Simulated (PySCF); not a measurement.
## Radial density of Po²⁺ (polonium, charge +2)

r2SCAN, [Xe] 4f14 5d10 6s2 6p2, high-spin 3P determinant. Computed with PySCF 2.14 in aug-cc-pwCVTZ-DK3, with scalar relativity by spin-free X2C-1e.

```
r (bohr)  4πr²ρ (e/bohr)  4πr²(ρα − ρβ)
  0.0147           110.1         0.0103
  0.0247           110.1         0.0242
  0.0416           156.7         0.0203
  0.0699           134.1        -0.0057
   0.118           145.9         0.0428
   0.198           101.9        -0.0026
   0.333           103.0         0.0757
   0.560           44.28         0.0931
   0.942           24.25         0.0291
    1.58           7.229         0.5899
    2.66           1.645         0.9278
    4.48         0.08369         0.0736
    7.54       0.0002411         0.0002
```

Densities and radii are taken from the X2C orbitals without a picture-change correction, which distorts them close to the nucleus.

Spin-orbit coupling is strong in this species (close to jj coupling), so the high-spin LS determinant is a model state, not a physical level.

Question: Where is the radial spin density 4πr²(ρα − ρβ) most negative, and why is it negative at all?

Answer: Around r = 0.0699 bohr, down to -0.0057 e/bohr: exchange with the open shell polarises the paired shells in an unrestricted calculation.
